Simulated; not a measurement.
Species: HClSi, SMILES `[SiH]Cl` (charge 0, multiplicity 1).

Question: Give a relaxed geometry from the program with PBE0-D3(BJ)/def2-TZVP.

Answer: The singlet relaxes to a bent structure (atoms are numbered as in the SMILES, hydrogen last).
Bond lengths (Å): Si1–Cl2 2.077, Si1–H3 1.529. Angles (°): Cl2–Si1–H3 94.7.
